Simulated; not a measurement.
Co2(CO)6(mu-HCCCl) (C8HClCo2O6), 18 atoms. Hardware: 2 threads of AMD EPYC 7R13 on a shared host and a share (18 GiB) of an NVIDIA H100 80GB HBM3.

Single mean-field runs in def2-TZVP are fitted with def2-universal-jkfit.

Q: How many basis functions does each of these runs have, and roughly what does it cost? LDA (SPW92)/def2-TZVP, charge 0 singlet, energy and forces, from earlier orbitals; LDA (SPW92)/def2-TZVP, charge 1 doublet at the geometry of the charge 0 singlet, energy, from earlier orbitals; PBE-D4/def2-SVP, charge 1 doublet, relaxation, 21 steps; PBE-D4/def2-SVP, charge 0 singlet, relaxation, 6 steps; PBE-D4/def2-SVP, charge -1 doublet, relaxation, 9 steps; PBE-D4/def2-TZVP, charge 0 singlet, energy, from earlier orbitals; PBE0-D4/def2-TZVP, charge 1 doublet, energy, from earlier orbitals; PBE-D4/def2-TZVP, charge 1 doublet, energy, from earlier orbitals; PBE0-D4/def2-TZVP, charge 0 triplet at the geometry of the charge 0 singlet, energy; PBE-D4/def2-TZVP, charge -1 doublet at the geometry of the charge 0 singlet, energy, from earlier orbitals; revPBE-D4/def2-TZVP, charge 0 singlet, energy, from earlier orbitals; LDA (SPW92)/def2-TZVP, charge -1 doublet at the geometry of the charge 0 singlet, energy, from earlier orbitals.

A: Other jobs shared the machine, so times can vary by a factor of up to 3. A dash marks memory too small to be measured apart from the calling script's.

| run | functions | fitting or Cholesky vectors | wall time | peak host memory (GiB) |
| --- | --- | --- | --- | --- |
| revPBE-D4/def2-TZVP, charge 0 singlet, energy, from earlier orbitals | 567 | 1736 | 2.3 s | – |
| PBE-D4/def2-TZVP, charge 0 singlet, energy, from earlier orbitals | 567 | 1736 | 2.6 s | – |
| LDA (SPW92)/def2-TZVP, charge 0 singlet, energy and forces, from earlier orbitals | 567 | 1736 | 3.2 s | 1 |
| PBE-D4/def2-TZVP, charge -1 doublet at the geometry of the charge 0 singlet, energy, from earlier orbitals | 567 | 1736 | 4.8 s | 1.1 |
| PBE-D4/def2-TZVP, charge 1 doublet, energy, from earlier orbitals | 567 | 1736 | 5.5 s | 1.1 |
| LDA (SPW92)/def2-TZVP, charge 1 doublet at the geometry of the charge 0 singlet, energy, from earlier orbitals | 567 | 1736 | 5.5 s | 1.1 |
| LDA (SPW92)/def2-TZVP, charge -1 doublet at the geometry of the charge 0 singlet, energy, from earlier orbitals | 567 | 1736 | 5.5 s | 1 |
| PBE0-D4/def2-TZVP, charge 1 doublet, energy, from earlier orbitals | 567 | 1736 | 6 s | 1.1 |
| PBE-D4/def2-SVP, charge 0 singlet, relaxation, 6 steps | 281 | 3147 | 13 s | – |
| PBE0-D4/def2-TZVP, charge 0 triplet at the geometry of the charge 0 singlet, energy | 567 | 1736 | 15 s | 1.2 |
| PBE-D4/def2-SVP, charge -1 doublet, relaxation, 9 steps | 281 | 3147 | 27 s | – |
| PBE-D4/def2-SVP, charge 1 doublet, relaxation, 21 steps | 281 | 3147 | 59 s | – |
